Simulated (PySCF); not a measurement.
## Electron correlation in Cl²⁺ (chlorine, charge +2)

[Ne] 3s1 3p4, high-spin 4P determinant (an excited configuration). Calculation: PySCF 2.14, in aug-cc-pwCVTZ; the non-relativistic Hamiltonian (point nucleus). Frozen: 1s2; 13 electrons correlated.

| level | correlation energy (mhartree) |
| --- | --- |
| CCSD | -407.01 |
| (T) | -11.84 |
| CCSD(T) | -418.85 |

Diagnostics: T1 = 0.0082, D1 = 0.0335, largest double amplitude 0.188.

Problem. Is a single reference adequate?

Solution. Not fully. A double-excitation amplitude exceeds 0.15, a sign of near-degeneracy.
